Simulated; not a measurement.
Reactions of CH9SbSi2, SMILES `C[SiH]([SiH3])[SbH2]`.

Computed with an electronic-structure code on PBE0-D4/def2-TZVP structures; ΔE is electronic, products minus reactants. CCSD(T)/CBS is the MP2 limit (def2-TZVPP, def2-QZVPP) plus CCSD(T) − MP2 in def2-TZVPP, frozen cores. This one scheme is used for every species. Double bonds are as drawn, so ΔE can hold a change between cis and trans. DFT in def2-TZVPP. Elements past krypton have def2 core potentials. For As, I, Sb outer-core shells are correlated without core-valence functions, which leaves a few kJ/mol of doubt a bond. Scalar relativity is left out up to krypton. Each species was taken in one conformer, which may not be the lowest.

```csv
reaction,PBE0-D4 (eV),ωB97M-V (eV)
`C[SiH]([SiH3])[SbH2]` + `[SiH3]O[AsH2]` → `C[SiH]([SiH3])[AsH2]` + `[SiH3][O][SbH2]`,-0.26,-0.28
`C[SiH]([SiH3])[SbH2]` + CH₃OH → `CO[SiH](C)[SiH3]` + `[SbH3]`,-0.35,-0.53
`C[SiH]([SiH3])[SbH2]` + `CO[SiH2][AlH2]` → `C[SiH]([AlH2])[SbH2]` + `CO[SiH2][SiH3]`,-0.23,-0.20
`C[SiH]([SiH3])[SbH2]` + `FB(F)C[SiH3]` → `FB(F)[CH2][SbH2]` + `C[SiH]([SiH3])[SiH3]`,0.53,0.58
`C[SiH]([SiH3])[SbH2]` + `CF` → `C[SiH]([SiH3])CF` + `[SbH3]`,0.68,0.56
`C[SiH]([SiH3])[SbH2]` + `C/C(O)=N\[SiH3]` → `C/C(O)=[N]\[SbH2]` + `C[SiH]([SiH3])[SiH3]`,1.04,1.09
`C[SiH]([SiH3])[SbH2]` + `[SiH3]OP` → `P[O][SbH2]` + `C[SiH]([SiH3])[SiH3]`,1.25,1.32
`C[SiH]([SiH3])[SbH2]` + `CI` → `[CH3][SbH2]` + `C[SiH]([SiH3])I`,-0.72,-0.79
`C[SiH]([SiH3])[SbH2]` + `CO[SiH](C)Cl` → `C[SiH](Cl)[SbH2]` + `CO[SiH](C)[SiH3]`,0.31,0.31
```

(1) Give the CCSD(T)/CBS values in the same order. (An estimate is asked.)

Largest T1 diagnostic: 0.015, for `P[O][SbH2]`.

Answers

(1) The calculation gave: -0.30, -0.43, -0.20, 0.55, 0.69, 1.06, 1.32, -0.76, 0.32 eV.

Wall times of runs on species here (4 to 15 atoms): PBE0-D4/def2-TZVPP single point (24 runs), 0.35 to 8 s each on 2 to 4 threads, plus one NVIDIA H100 GPU for one of the runs; PBE0-D4/def2-TZVP vibrational analysis (18 runs), 3.5 s to 7.9 min each on 2 to 4 threads. They ran on various AMD EPYC, Arm Neoverse and Intel Xeon processors (where recorded). Some hosts and some GPUs were shared, so the times are rough. The program was a development build.
